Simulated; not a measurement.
Family: metal phthalocyanines. Isolated molecules, 0 K electronic values unless said otherwise. Each species was relaxed from one start; no search for lower structures was made at this level. Multiplicities of some members were assumed. In the def2 sets, heavy atoms carry core potentials.

The HOMO–LUMO gap from two functionals at the same geometries (PBE-D3(BJ)/def2-SVP), both: PBE-D3(BJ)/def2-SVP and B3LYP-D3(BJ)/def2-SVP. B3LYP has the VWN-RPA correlation part, as in Gaussian.

| species | PBE-D3(BJ)/def2-SVP (eV) |
|---|---|
| Zn, multiplicity 1 | 1.45 |
| Mg, multiplicity 1 (Mg phthalocyanine) | 1.42 |
| Pt, multiplicity 1 (Pt phthalocyanine) | 1.57 |
| chloroaluminium, multiplicity 1 (chloroaluminium phthalocyanine) | 1.39 |
| tin(II), multiplicity 1 | 1.38 |
| F16, Zn (hexadecafluoro Zn phthalocyanine) | 1.31 |

What does B3LYP-D3(BJ)/def2-SVP give for each?


- Zn, multiplicity 1: 2.18
- Mg, multiplicity 1 (Mg phthalocyanine): 2.14
- Pt, multiplicity 1 (Pt phthalocyanine): 2.33
- chloroaluminium, multiplicity 1 (chloroaluminium phthalocyanine): 2.10
- tin(II), multiplicity 1: 2.09
- F16, Zn (hexadecafluoro Zn phthalocyanine): 2.07
Over these rows, drawn at random from the members with no instability flagged (it was tested for open shells, ions and some series alone), PBE minus B3LYP-D3(BJ): mean -0.73 eV, from -0.76 eV to -0.71 eV.
